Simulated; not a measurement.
Saddle point of CH$_{5}$FOZn, closed shell (CH₄OZn ([CH3][Zn][OH]) + HF → ZnHOF ([OH][Zn][F]) + CH₄; bonds formed: Zn1–F5, C2–H4; bonds broken: Zn1–C2, H4–F5), PBE0-D4/def2-TZVP structure:

```xyz
9
angstrom
Zn -0.1370 -0.5178 -0.6691
C 0.3122 0.4907 1.1254
O -0.1181 -2.0766 -1.5319
H -0.2379 1.1394 0.0281
F -0.6975 1.4019 -1.0490
H 1.3665 0.2105 1.1884
H 0.2538 1.5071 1.5314
H -0.2789 -0.1309 1.8021
H -0.4631 -2.0243 -2.4253
```

Energies are electronic, without zero-point energy. Barriers and step energies count from the start structure reached by relaxing down the imaginary mode; all methods use the PBE0-D4 structures, on which another method's saddle can fall below an end. Computed with an electronic-structure code (basis: def2-TZVPP, with def2-QZVPP for the basis limit); correlated methods freeze the cores. The 3s and 3p shells of Cu and Zn are frozen; filled d shells are correlated. B3LYP uses VWN-RPA correlation. Extrapolation: Hartree–Fock as exp(−7.88 √X), correlation as X^−2.97.

```json
{"method": "SPW92", "barrier (kJ/mol)": "35.2", "step energy (kJ/mol)": "-53.5"}
{"method": "PBE-D4", "barrier (kJ/mol)": "56.9", "step energy (kJ/mol)": "-65.3"}
{"method": "BLYP-D4", "barrier (kJ/mol)": "67.7", "step energy (kJ/mol)": "-75.8"}
{"method": "r2SCAN-D4", "barrier (kJ/mol)": "56.6", "step energy (kJ/mol)": "-76.2"}
{"method": "B97M-V", "barrier (kJ/mol)": "70.3", "step energy (kJ/mol)": "-83.7"}
{"method": "PBE0-D4", "barrier (kJ/mol)": "63.2", "step energy (kJ/mol)": "-67.4"}
{"method": "B3LYP-D4", "barrier (kJ/mol)": "71.0", "step energy (kJ/mol)": "-76.5"}
{"method": "r2SCAN0-D4", "barrier (kJ/mol)": "62.2", "step energy (kJ/mol)": "-74.7"}
{"method": "BHLYP-D4", "barrier (kJ/mol)": "76.5", "step energy (kJ/mol)": "-82.6"}
{"method": "CAM-B3LYP-D4", "barrier (kJ/mol)": "?", "step energy (kJ/mol)": "-78.0"}
{"method": "wB97X-V", "barrier (kJ/mol)": "?", "step energy (kJ/mol)": "-77.9"}
{"method": "wB97M-V", "barrier (kJ/mol)": "70.6", "step energy (kJ/mol)": "-70.7"}
{"method": "B2PLYP", "barrier (kJ/mol)": "72.6", "step energy (kJ/mol)": "-75.9"}
{"method": "PBE-QIDH", "barrier (kJ/mol)": "67.9", "step energy (kJ/mol)": "-70.1"}
{"method": "RPA on PBE", "barrier (kJ/mol)": "74.3", "step energy (kJ/mol)": "-72.8"}
{"method": "HF", "barrier (kJ/mol)": "?", "step energy (kJ/mol)": "-100.2"}
{"method": "MP2", "barrier (kJ/mol)": "75.6", "step energy (kJ/mol)": "-66.1"}
{"method": "CCSD", "barrier (kJ/mol)": "78.6", "step energy (kJ/mol)": "-75.0"}
{"method": "CCSD(T)", "barrier (kJ/mol)": "73.3", "step energy (kJ/mol)": "-71.4"}
```

(1) Fill in the withheld barriers. (Judge from chemistry; the value comes from the calculation.)

No T1 diagnostic of these runs exceeds 0.017. The end structure is not quite a true minimum (one mode of 38i cm⁻¹).

Answers

(1) By the calculation: CAM-B3LYP-D4 68.0; HF 96.4; wB97X-V 67.9 kJ/mol. Each is the energy of the saddle less that of the start structure, by the same method.

For comparison, the barrier by CCSD(T) at an estimated basis limit (MP2 extrapolated from triple and quadruple zeta, plus CCSD(T) − MP2 in triple zeta) is 70.2 kJ/mol.

Labels in which every atom is bracketed show which atoms are joined, not bond orders.

For scale, one of the runs: CCSD(T)/def2-TZVPP, 227 basis functions, launched by `dft run in.yaml --threads 8 --pin off --events-out ev --progress --plain --max-ram 19148MiB`. The run took 51 s on 8 CPU threads of a Oxide Virtual Turin-like (shared host), with 4 GiB of host memory at its peak.
